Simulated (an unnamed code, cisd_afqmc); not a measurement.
Species: SiH4S, charge 0, singlet.
wB97X-D3(BJ)/def2-SVP geometry:
```xyz
6

S     -0.2193     1.0651     0.1701
Si     0.3252    -0.8566    -0.1407
H     -1.2970    -0.4684    -0.0385
H     -1.2900    -1.4333    -0.1876
H      0.7400    -1.3880    -1.4658
H      0.8028    -1.7593     0.9396
```
Charge 0, spin multiplicity 1.

Total energies in cc-pV(T+d)Z, 14 correlated electrons, 10 frozen orbitals. Open shells are spin-unrestricted; no spin-orbit coupling. Correlated methods leave the cores frozen. No relativity. AFQMC is phaseless with a CISD trial state; ± is one standard error, without the phaseless bias. Outlying blocks are dropped, and bars are widened where a walk drifts. Over all cases where full CI ran beside it in this data, AFQMC minus full CI had a median of +0.1 mEh and passed +0.4 mEh in a tenth of the cases.

```csv
method,program,energy (Eh),minus AFQMC/CISD (mEh)
HF,unnamed code,-688.74539,384.9 ± 0.3
MP2,unnamed code,-689.07669,53.6 ± 0.3
CCSD,unnamed code,-689.11159,18.7 ± 0.3
CCSD(T),unnamed code,-689.12859,1.7 ± 0.3
AFQMC/CISD,cisd_afqmc,-689.1303 ± 0.0003,0.0
```

The unnamed code is a first-principles code.
